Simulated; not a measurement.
Correlation energies from several functionals, in hartree. Species: Mc [Rn] 5f14 6d10 7s2 7p3; Eu+ [Xe] 4f7 6s1. Calculated with a radial shooting solver on a logarithmic mesh with Libxc functionals: non-relativistic Kohn-Sham, PBE, spin-polarised, spherical densities, point nucleus. Every spin shell is full or empty, so the densities are truly spherical. Functionals are evaluated on that one density, not self-consistently.

functional	Mc	Eu+
PW92	-12.518	-6.1351
VWN5	-12.566	-6.1615
PZ	-12.535	-6.1277
Wigner	-6.1785	-3.2316
Chachiyo	-12.395	-6.0525
PBE	-7.6186	-3.4994
PBEsol	-8.4608	-3.9423
LYP	-6.3906	-3.2185
P86	-8.5161	-3.9534
PW91	-8.1368	-3.7719
OP (B88)	-6.3060	-3.1345
TPSS	-7.6107	-3.4991
r2SCAN	-7.6711	-3.5557
B95	-9.5406	-4.3199
Tao-Mo	-7.4853	-3.4036

Cost: of two timed runs behind this, the shorter took 0.38 s of wall time and the longer 0.55 s, on one thread (processor not recorded).
